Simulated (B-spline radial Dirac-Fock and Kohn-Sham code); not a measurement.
# At³⁺: non-radiative channels of the 4s vacancy

System: astatine as At³⁺ in the configuration 1s2 2s2 2p6 3s2 3p6 3d10 4s2 4p6 4d10 4f14 5s2 5p6 5d10 6s2 6p2.

Model: independent-particle radiative and Coulomb Auger rates from relativistic LDA hole-state orbitals, with Dirac-Fock energies. Program: a B-spline atomic structure program. Kinetic energies are configuration averages from the vacuum level; the two-hole energies are estimated from single-hole states.

```
transition  kinetic energy (eV)  width (meV)  share (%)
   N1-N3N6                 6.40          219        1.6
   N1-N3N7                13.60          542        4.0
   N1-N3O1                24.31          835        6.2
   N1-N2O4                40.42         1110        8.3
   N1-N2O5                44.53         1780       13.3
   N1-N3O2                77.07          994        7.4
   N1-N3O3                108.6         1020        7.6
   N1-N3O4                187.5          863        6.5
   N1-N3O5                191.9         1080        8.0
   N1-N4O1                251.2          305        2.3
   N1-N5O1                278.6          430        3.2
   N1-N6N7                565.0          308        2.3
   N1-N7N7                572.2          262        2.0
   N1-N6O1                576.8          353        2.6
   N1-N7O1                583.1          458        3.4
   N1-N7O3                667.2          206        1.5
```

Coster-Kronig rates are the weakest part of this model and often come out 1.5 to 2.5 times too large. The listed channels hold 80 % of the non-radiative rate. Summed by principal shells, of 13.4 eV in all: NNO 78.2 %, NNN 14.3 %, NNP 5.4 %, NOO 1.9 %, NOP 0.3 %.

Values without a named source are computed, but for edge energies of neutral atoms, which are taken from tables.
